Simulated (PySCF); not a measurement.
Sg⁶¹⁺: ionisation energy

Sg⁶¹⁺ [Kr] 4d9 (2D) → Sg⁶²⁺ [Kr] 4d8 (3F), as a difference of total energies. All numbers are calculated (PySCF 2.14, the spin-free X2C one-electron Hamiltonian (Gaussian nucleus), in an even-tempered Gaussian basis (18 s from 9.5 bohr⁻², ratio 2.5; 14 p from 12 bohr⁻², ratio 2.5; 8 d from 12 bohr⁻², ratio 2.5; 4 f from 59 bohr⁻², ratio 2.7; 3 g from 88 bohr⁻², ratio 2.7)). The calculations carry no spin-orbit coupling.

```csv
method,ionisation energy (eV)
UHF,4224.7
MN15,4227.1
B97-3,4226.7
```

Spin-orbit coupling is strong in these open shells (close to jj coupling). The scalar numbers leave it out and a first-order estimate fails, so it can dominate the gap to the real levels.

Breit and QED terms and the two-electron picture change are absent.

For comparison: 4178 ± 12 eV (theoretical estimate listed by NIST; NIST Atomic Spectra Database, ionization energies).
